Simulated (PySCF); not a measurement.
PySCF input file for C₂HAlN₂O₂, SMILES C(=O)=[N][AlH][N]=C=O, HF/def2-TZVP. Coordinates come from a PBE0-D3(BJ)/def2-SVP optimisation. The structure was generated by enumeration; whether it is a known compound was not checked. One conformer was computed; it need not be the lowest.

```python
import numpy as np
from pyscf import gto, scf, dft, lo
from pyscf.data import radii
from pyscf.prop.polarizability import rks as pol

mol = gto.M(
    atom='''
    Al    0.00000000    0.00000000    1.14398543
    H    -0.00000000    0.00000000    2.70834280
    N     0.00000000    1.51257915    0.22687870
    C    -0.00000000    2.54017853   -0.39679589
    O     0.00000000    3.53890263   -0.99968153
    N    -0.00000000   -1.51257916    0.22687870
    C     0.00000000   -2.54017853   -0.39679589
    O     0.00000000   -3.53890263   -0.99968153
    ''',
    basis='def2-TZVP',
    charge=0,
    spin=0,
    symmetry=True,
    max_memory=1600,
    verbose=4,
)
mf = scf.RHF(mol).density_fit(auxbasis='def2-universal-jkfit')
mf.conv_tol = 1e-10
mf.max_cycle = 100
mf.kernel()
mf.analyze()

dm = mf.make_rdm1()
dma, dmb = (dm[0], dm[1]) if dm.ndim == 3 else (dm / 2, dm / 2)
S, Zs, sl = mol.intor('int1e_ovlp'), mol.atom_charges(), mol.aoslice_by_atom()[:, 2:]
def atom_sum(d, blocks=sl):
    return np.array([d[p0:p1].sum() for p0, p1 in blocks])
pop = {'Mulliken': (atom_sum(np.diag(dma @ S)), atom_sum(np.diag(dmb @ S)))}
for name, c in (('lowdin', lo.orth_ao(mol, 'lowdin', pre_orth_ao=None)), ('meta_lowdin', lo.orth_ao(mol, 'meta_lowdin'))):
    c = S @ c
    pop[name] = (atom_sum(np.diag(c.T @ dma @ c)), atom_sum(np.diag(c.T @ dmb @ c)))
orbo = mf.mo_coeff[:, mf.mo_occ > 0]
c = S @ lo.vec_lowdin(lo.iao.iao(mol, orbo), S)
ref = lo.iao.reference_mol(mol).aoslice_by_atom()[:, 2:]
pop['IAO'] = (atom_sum(np.diag(c.T @ dma @ c), ref), atom_sum(np.diag(c.T @ dmb @ c), ref))
for name, (a, b) in pop.items():
    print(name, 'charges', (Zs - a - b).round(4), 'spin', (a - b).round(4))
PS, RS = (dma + dmb) @ S, (dma - dmb) @ S
mayer = np.array([[(PS[a:b, c:d] * PS[c:d, a:b].T + RS[a:b, c:d] * RS[c:d, a:b].T).sum() for c, d in sl] for a, b in sl])
c = S @ lo.orth_ao(mol, 'lowdin', pre_orth_ao=None)
wa, wb = c.T @ dma @ c, c.T @ dmb @ c
wiberg = np.array([[2 * (wa[a:b, e:f]**2 + wb[a:b, e:f]**2).sum() for e, f in sl] for a, b in sl])
for i in range(mol.natm):
    for j in range(i):
        if max(mayer[i, j], wiberg[i, j]) > 0.1:
            print(f'bond order {mol.atom_symbol(j)}{j + 1}-{mol.atom_symbol(i)}{i + 1}: Mayer {mayer[i, j]:.3f}, Wiberg (Lowdin) {wiberg[i, j]:.3f}')
# multipoles about the centre of nuclear charge
Zn = np.array([gto.charge(mol.atom_pure_symbol(i)) for i in range(mol.natm)])
O = Zn @ mol.atom_coords() / Zn.sum()
R = mol.atom_coords() - O
with mol.with_common_orig(O):
    r, rr = mol.intor('int1e_r'), mol.intor('int1e_rr').reshape(3, 3, mol.nao, mol.nao)
dip = (Zs @ R - np.einsum('xij,ij->x', r, dma + dmb)) * 2.541746473
q2 = np.einsum('a,ax,ay->xy', Zs, R, R) - np.einsum('xyij,ij->xy', rr, dma + dmb)
quad = (1.5 * q2 - 0.5 * np.trace(q2) * np.eye(3)) * 1.3450342
print('dipole / D', dip.round(4), 'traceless quadrupole (Buckingham) / D A', quad.round(4))
# charges fitted to the electrostatic potential on shells of 1.4 to 2.0 van der Waals radii
rv = radii.VDW[Zn]
leb = dft.LebedevGrid.MakeAngularGrid(50)[:, :3]
pts = np.vstack([p for s in (1.4, 1.6, 1.8, 2.0) for i in range(mol.natm) for p in [mol.atom_coord(i) + s * rv[i] * leb]
                 for p in [p[(np.linalg.norm(p[:, None] - mol.atom_coords(), axis=2) >= s * rv - 1e-6).all(1)]]])
A = 1 / np.linalg.norm(pts[:, None] - mol.atom_coords(), axis=2)
V = A @ Zs - np.hstack([np.einsum('gij,ij->g', mol.intor('int1e_grids', grids=p), dma + dmb) for p in np.array_split(pts, 40)])
n = mol.natm
esp = np.linalg.solve(np.block([[A.T @ A, np.ones((n, 1))], [np.ones((1, n)), np.zeros((1, 1))]]), np.r_[A.T @ V, mol.charge])[:n]
print('ESP charges', esp.round(4))
p = pol.Polarizability(mf)
p.max_cycle_cphf = 60
try:
    alpha = p.polarizability()
except RuntimeError as err:
    print('polarisability failed:', err)
```

Log of the run:

```
PySCF version 2.14.0

[INPUT] verbose = 4
[INPUT] num. atoms = 8
[INPUT] num. electrons = 56
[INPUT] charge = 0
[INPUT] spin (= nelec alpha-beta = 2S) = 0
[INPUT] symmetry True subgroup None
[INPUT] Mole.unit = angstrom
[INPUT] Symbol           X                Y                Z      unit          X                Y                Z       unit  Magmom
[INPUT]  1 Al     0.000000000000   0.000000000000   1.143985430000 AA    0.000000000000   0.000000000000   2.161819153193 Bohr   0.0
[INPUT]  2 H      0.000000000000   0.000000000000   2.708342800000 AA    0.000000000000   0.000000000000   5.118026143438 Bohr   0.0
[INPUT]  3 N      0.000000000000   1.512579150000   0.226878700000 AA    0.000000000000   2.858360335227   0.428738606497 Bohr   0.0
[INPUT]  4 C      0.000000000000   2.540178530000  -0.396795890000 AA    0.000000000000   4.800241729200  -0.749835559453 Bohr   0.0
[INPUT]  5 O      0.000000000000   3.538902630000  -0.999681530000 AA    0.000000000000   6.687556752203  -1.889124303486 Bohr   0.0
[INPUT]  6 N      0.000000000000  -1.512579160000   0.226878700000 AA    0.000000000000  -2.858360354125   0.428738606497 Bohr   0.0
[INPUT]  7 C      0.000000000000  -2.540178530000  -0.396795890000 AA    0.000000000000  -4.800241729200  -0.749835559453 Bohr   0.0
[INPUT]  8 O      0.000000000000  -3.538902630000  -0.999681530000 AA    0.000000000000  -6.687556752203  -1.889124303486 Bohr   0.0

nuclear repulsion = 272.228854492284
point group symmetry = C2v
symmetry origin: [ 0.00000000e+00 -2.36215771e-09  1.01235344e-09]
symmetry axis x: [-1. -0. -0.]
symmetry axis y: [ 0.00000000e+00  1.00000000e+00 -5.95049468e-11]
symmetry axis z: [0.00000000e+00 5.95049468e-11 1.00000000e+00]
num. orbitals of irrep A1 = 83
num. orbitals of irrep A2 = 33
num. orbitals of irrep B1 = 40
num. orbitals of irrep B2 = 73
number of shells = 83
number of NR pGTOs = 347
number of NR cGTOs = 229
basis = def2-TZVP
ecp = {}


[settings echo left out]
init E= -578.414778693934
HOMO (B2) = -0.348469500979142  LUMO (B1) = 0.0197373423590004  gap/eV = 10.01942
cycle= 1 E= -576.969821129119  delta_E= 1.44  |g|= 0.905  |ddm|=  2.8
HOMO (B2) = -0.445545398239442  LUMO (B1) = 0.0150407937866017  gap/eV = 12.53319
cycle= 2 E= -577.075680411825  delta_E= -0.106  |g|= 0.64  |ddm|= 0.757
HOMO (B2) = -0.452922116935273  LUMO (B1) = 0.033882747747132  gap/eV = 13.24664
cycle= 3 E= -577.145451534286  delta_E= -0.0698  |g|= 0.0872  |ddm|= 0.329
HOMO (B2) = -0.449805112705249  LUMO (B1) = 0.0395632065605973  gap/eV = 13.31639
cycle= 4 E= -577.147211680688  delta_E= -0.00176  |g|= 0.0376  |ddm|= 0.0805
HOMO (B2) = -0.44745175282527  LUMO (B1) = 0.0428847665858623  gap/eV = 13.34274
cycle= 5 E= -577.147544545166  delta_E= -0.000333  |g|= 0.00944  |ddm|= 0.0326
HOMO (B2) = -0.448947035399033  LUMO (B1) = 0.0417761298524386  gap/eV = 13.35326
cycle= 6 E= -577.147568097819  delta_E= -2.36e-05  |g|= 0.00176  |ddm|= 0.0077
HOMO (B2) = -0.448812675590951  LUMO (B1) = 0.041696825256599  gap/eV = 13.34744
cycle= 7 E= -577.147570022826  delta_E= -1.93e-06  |g|= 0.000655  |ddm|= 0.00247
HOMO (B2) = -0.448866025194494  LUMO (B1) = 0.0417583048015828  gap/eV = 13.35057
cycle= 8 E= -577.147570327751  delta_E= -3.05e-07  |g|= 0.00029  |ddm|= 0.000838
HOMO (B2) = -0.44884304612831  LUMO (B1) = 0.0417715215295704  gap/eV = 13.35030
cycle= 9 E= -577.147570422355  delta_E= -9.46e-08  |g|= 0.000122  |ddm|= 0.00049
HOMO (B2) = -0.448848191815468  LUMO (B1) = 0.0417762838124514  gap/eV = 13.35057
cycle= 10 E= -577.147570443498  delta_E= -2.11e-08  |g|= 3.86e-05  |ddm|= 0.000287
HOMO (B2) = -0.448847596837034  LUMO (B1) = 0.0417770433702174  gap/eV = 13.35058
cycle= 11 E= -577.147570445031  delta_E= -1.53e-09  |g|= 1.06e-05  |ddm|= 7.77e-05
HOMO (B2) = -0.448848497316114  LUMO (B1) = 0.0417766444187997  gap/eV = 13.35059
cycle= 12 E= -577.147570445125  delta_E= -9.44e-11  |g|= 5.19e-06  |ddm|= 2.05e-05
HOMO (B2) = -0.448848484481857  LUMO (B1) = 0.0417765686303664  gap/eV = 13.35059
Extra cycle  E= -577.147570445131  delta_E= -6.14e-12  |g|= 3.22e-06  |ddm|= 4.8e-06
converged SCF energy = -577.147570445131
**** SCF Summaries ****
Total Energy =                        -577.147570445131350
Nuclear Repulsion Energy =             272.228854492283915
One-electron Energy =                -1335.220189607938437
Two-electron Energy =                  485.843764670523058
Two-electron Coulomb Energy =          544.547699055634666
DFT Exchange-Correlation Energy =      -58.703934385111609
HOMO-LUMO gap [eV] =                    13.350587711319719
Wave-function symmetry = A1
occupancy for each irrep:     A1   A2   B1   B2
                              13    2    3   10
**** MO energy ****
MO #1 (A1 #1), energy= -58.5261621032079 occ= 2
MO #2 (A1 #2), energy= -20.6117691667433 occ= 2
MO #3 (B2 #1), energy= -20.6117691420539 occ= 2
MO #4 (B2 #2), energy= -15.5792711397257 occ= 2
MO #5 (A1 #3), energy= -15.5792666733433 occ= 2
MO #6 (B2 #3), energy= -11.4072176759151 occ= 2
[...]
pop of  2 N 4s            0.00203
pop of  2 N 5s            0.00027
pop of  2 N 2px           1.48604
pop of  2 N 2py           1.35791
pop of  2 N 2pz           1.43988
pop of  2 N 3px           0.00941
pop of  2 N 3py           0.00421
pop of  2 N 3pz           0.00744
pop of  2 N 4px           0.00045
pop of  2 N 4py           0.00241
pop of  2 N 4pz           0.00120
pop of  2 N 3dxy          0.00044
pop of  2 N 3dyz          0.00401
pop of  2 N 3dz^2         0.00071
pop of  2 N 3dxz          0.00017
pop of  2 N 3dx2-y2       0.00270
pop of  2 N 4dxy          0.00022
pop of  2 N 4dyz          0.00037
pop of  2 N 4dz^2         0.00019
pop of  2 N 4dxz          0.00010
pop of  2 N 4dx2-y2       0.00022
pop of  2 N 4f-3          0.00051
pop of  2 N 4f-2          0.00044
pop of  2 N 4f-1          0.00075
pop of  2 N 4f+0          0.00037
pop of  2 N 4f+1          0.00001
pop of  2 N 4f+2          0.00094
pop of  2 N 4f+3          0.00043
pop of  3 C 1s            1.99998
pop of  3 C 2s            0.79464
pop of  3 C 3s            0.01437
pop of  3 C 4s            0.00141
pop of  3 C 5s            0.00055
pop of  3 C 2px           0.75589
pop of  3 C 2py           0.90310
pop of  3 C 2pz           0.81698
pop of  3 C 3px           0.00336
pop of  3 C 3py           0.01422
pop of  3 C 3pz           0.00760
pop of  3 C 4px           0.00021
pop of  3 C 4py           0.00066
pop of  3 C 4pz           0.00053
pop of  3 C 3dxy          0.00797
pop of  3 C 3dyz          0.00418
pop of  3 C 3dz^2         0.00683
pop of  3 C 3dxz          0.00294
pop of  3 C 3dx2-y2       0.00339
pop of  3 C 4dxy          0.00015
pop of  3 C 4dyz          0.00032
pop of  3 C 4dz^2         0.00012
pop of  3 C 4dxz          0.00005
pop of  3 C 4dx2-y2       0.00023
pop of  3 C 4f-3          0.00140
pop of  3 C 4f-2          0.00084
pop of  3 C 4f-1          0.00158
pop of  3 C 4f+0          0.00093
pop of  3 C 4f+1          0.00001
pop of  3 C 4f+2          0.00260
pop of  3 C 4f+3          0.00085
pop of  4 O 1s            1.99999
pop of  4 O 2s            1.65027
pop of  4 O 3s            0.01011
pop of  4 O 4s            0.00067
pop of  4 O 5s            0.00009
pop of  4 O 2px           1.62532
pop of  4 O 2py           1.52245
pop of  4 O 2pz           1.59873
pop of  4 O 3px           0.00378
pop of  4 O 3py           0.00310
pop of  4 O 3pz           0.00368
pop of  4 O 4px           0.00114
pop of  4 O 4py           0.00068
pop of  4 O 4pz           0.00099
pop of  4 O 3dxy          0.00369
pop of  4 O 3dyz          0.00820
pop of  4 O 3dz^2         0.00308
pop of  4 O 3dxz          0.00135
pop of  4 O 3dx2-y2       0.00585
pop of  4 O 4dxy          0.00016
pop of  4 O 4dyz          0.00043
pop of  4 O 4dz^2         0.00014
pop of  4 O 4dxz          0.00006
pop of  4 O 4dx2-y2       0.00031
pop of  4 O 4f-3          0.00027
pop of  4 O 4f-2          0.00016
pop of  4 O 4f-1          0.00029
pop of  4 O 4f+0          0.00018
pop of  4 O 4f+1          0.00000
pop of  4 O 4f+2          0.00051
pop of  4 O 4f+3          0.00016
pop of  5 N 1s            1.99999
pop of  5 N 2s            1.30281
pop of  5 N 3s            0.00523
pop of  5 N 4s            0.00203
pop of  5 N 5s            0.00027
pop of  5 N 2px           1.48604
pop of  5 N 2py           1.35791
pop of  5 N 2pz           1.43988
pop of  5 N 3px           0.00941
pop of  5 N 3py           0.00421
pop of  5 N 3pz           0.00744
pop of  5 N 4px           0.00045
pop of  5 N 4py           0.00241
pop of  5 N 4pz           0.00120
pop of  5 N 3dxy          0.00044
pop of  5 N 3dyz          0.00401
pop of  5 N 3dz^2         0.00071
pop of  5 N 3dxz          0.00017
pop of  5 N 3dx2-y2       0.00270
pop of  5 N 4dxy          0.00022
pop of  5 N 4dyz          0.00037
pop of  5 N 4dz^2         0.00019
pop of  5 N 4dxz          0.00010
pop of  5 N 4dx2-y2       0.00022
pop of  5 N 4f-3          0.00051
pop of  5 N 4f-2          0.00044
pop of  5 N 4f-1          0.00075
pop of  5 N 4f+0          0.00037
pop of  5 N 4f+1          0.00001
pop of  5 N 4f+2          0.00094
pop of  5 N 4f+3          0.00043
pop of  6 C 1s            1.99998
pop of  6 C 2s            0.79464
pop of  6 C 3s            0.01437
pop of  6 C 4s            0.00141
pop of  6 C 5s            0.00055
pop of  6 C 2px           0.75589
pop of  6 C 2py           0.90310
pop of  6 C 2pz           0.81698
pop of  6 C 3px           0.00336
pop of  6 C 3py           0.01422
pop of  6 C 3pz           0.00760
pop of  6 C 4px           0.00021
pop of  6 C 4py           0.00066
pop of  6 C 4pz           0.00053
pop of  6 C 3dxy          0.00797
pop of  6 C 3dyz          0.00418
pop of  6 C 3dz^2         0.00683
pop of  6 C 3dxz          0.00294
pop of  6 C 3dx2-y2       0.00339
pop of  6 C 4dxy          0.00015
pop of  6 C 4dyz          0.00032
pop of  6 C 4dz^2         0.00012
pop of  6 C 4dxz          0.00005
pop of  6 C 4dx2-y2       0.00023
pop of  6 C 4f-3          0.00140
pop of  6 C 4f-2          0.00084
pop of  6 C 4f-1          0.00158
pop of  6 C 4f+0          0.00093
pop of  6 C 4f+1          0.00001
pop of  6 C 4f+2          0.00260
pop of  6 C 4f+3          0.00085
pop of  7 O 1s            1.99999
pop of  7 O 2s            1.65027
pop of  7 O 3s            0.01011
pop of  7 O 4s            0.00067
pop of  7 O 5s            0.00009
pop of  7 O 2px           1.62532
pop of  7 O 2py           1.52245
pop of  7 O 2pz           1.59873
pop of  7 O 3px           0.00378
pop of  7 O 3py           0.00310
pop of  7 O 3pz           0.00368
pop of  7 O 4px           0.00114
pop of  7 O 4py           0.00068
pop of  7 O 4pz           0.00099
pop of  7 O 3dxy          0.00369
pop of  7 O 3dyz          0.00820
pop of  7 O 3dz^2         0.00308
pop of  7 O 3dxz          0.00135
pop of  7 O 3dx2-y2       0.00585
pop of  7 O 4dxy          0.00016
pop of  7 O 4dyz          0.00043
pop of  7 O 4dz^2         0.00014
pop of  7 O 4dxz          0.00006
pop of  7 O 4dx2-y2       0.00031
pop of  7 O 4f-3          0.00027
pop of  7 O 4f-2          0.00016
pop of  7 O 4f-1          0.00029
pop of  7 O 4f+0          0.00018
pop of  7 O 4f+1          0.00000
pop of  7 O 4f+2          0.00051
pop of  7 O 4f+3          0.00016
 [note: PySCF takes these on meta-Lowdin orbitals]
 ** Mulliken atomic charges  **
charge of    0Al =      1.02680
charge of    1H =     -0.17558
charge of    2N =     -0.63185
charge of    3C =      0.65209
charge of    4O =     -0.44585
charge of    5N =     -0.63185
charge of    6C =      0.65209
charge of    7O =     -0.44585
Dipole moment(X, Y, Z, Debye):  0.00000,  0.00000,  2.19411
Mulliken charges [ 0.6958 -0.087  -0.573   0.6483 -0.3797 -0.573   0.6483 -0.3797] spin [0. 0. 0. 0. 0. 0. 0. 0.]
lowdin charges [ 0.2844 -0.1119  0.0373 -0.2513  0.1277  0.0373 -0.2513  0.1277] spin [0. 0. 0. 0. 0. 0. 0. 0.]
meta_lowdin charges [ 1.0268 -0.1756 -0.6318  0.6521 -0.4459 -0.6318  0.6521 -0.4459] spin [0. 0. 0. 0. 0. 0. 0. 0.]
IAO charges [ 1.2279 -0.2484 -0.7291  0.7038 -0.4645 -0.7291  0.7038 -0.4645] spin [0. 0. 0. 0. 0. 0. 0. 0.]
bond order Al1-H2: Mayer 0.971, Wiberg (Lowdin) 0.936
bond order Al1-N3: Mayer 1.029, Wiberg (Lowdin) 1.256
bond order Al1-C4: Mayer 0.049, Wiberg (Lowdin) 0.318
bond order N3-C4: Mayer 1.957, Wiberg (Lowdin) 2.485
bond order N3-O5: Mayer 0.142, Wiberg (Lowdin) 0.225
bond order C4-O5: Mayer 2.036, Wiberg (Lowdin) 2.833
bond order Al1-N6: Mayer 1.029, Wiberg (Lowdin) 1.256
bond order Al1-C7: Mayer 0.049, Wiberg (Lowdin) 0.318
bond order N6-C7: Mayer 1.957, Wiberg (Lowdin) 2.485
bond order N6-O8: Mayer 0.142, Wiberg (Lowdin) 0.225
bond order C7-O8: Mayer 2.036, Wiberg (Lowdin) 2.833
dipole / D [0.     0.     2.1941] traceless quadrupole (Buckingham) / D A [[ 15.9529   0.       0.    ]
 [  0.     -20.3815  -0.    ]
 [  0.      -0.       4.4286]]
ESP charges [ 1.2241 -0.3198 -0.737   0.715  -0.4301 -0.737   0.715  -0.4301]
Isotropic polarizability 56.3764719551
Polarizability anisotropy 40.1949268665
```

Self-consistency was reached.
